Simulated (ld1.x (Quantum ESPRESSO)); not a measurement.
## Building the PAW potential for B (LDA (PZ), scalar-relativistic).

* Element: B (Z = 5)
* Generator: ld1.x (Quantum ESPRESSO) 7.5
* Type: PAW
* Functional: LDA (PZ)
* Relativity: scalar-relativistic
* Frozen core: [He]
* Valence charge: 3
* Reference configuration: 2s1.75 2p1.25
* Partial waves: 2s (bound): rcut 1.40, rcutus 1.60 bohr; 2s channel at 1 Ry: rcut 1.40, rcutus 1.60 bohr; 2p (bound): rcut 3.35, rcutus 4.20 bohr; 2p channel at 3.35 Ry: rcut 3.35, rcutus 4.20 bohr
* Local potential: all-electron potential smoothed inside 1.85 bohr (lloc = -1)
* Core correction: Bessel-smoothed model core inside 0.80 bohr
* Augmentation charge: PSQ, inside the norm-conserving radii

All-electron outer shells of the reference configuration (LDA (PZ), scalar-relativistic, ld1.x):

```csv
shell,level (eV),outermost node (bohr),outermost maximum (bohr)
1s,-178.93,–,0.21
2s,-9.51,0.46,1.52
2p,-3.84,–,1.55
```

Results:

```json
{
 "Cutoffs needed": "6 Ry and 6 Ry (the cutoffs (Ry, on a coarse ladder) from which the occupation-weighted sum of valence levels, in a spherical-Bessel basis at the reference potential, stays within 10 and 1 mRy of its value at 400 Ry)",
 "Ghost test": "no extra level below or beside the all-electron valence levels (s, p, d, f tested) (spherical-Bessel basis up to 400 Ry, 20 bohr box)",
 "Configuration tests": "test run stopped at test 7 of 9 (negative rho)",
 "Lowest eigenvalue of the overlap operator": "0.13 (p channel)",
 "Density cutoff estimated by the generator": "94 Ry"
}
```

Generation and tests took about 1.1 s on one core of a shared server CPU.
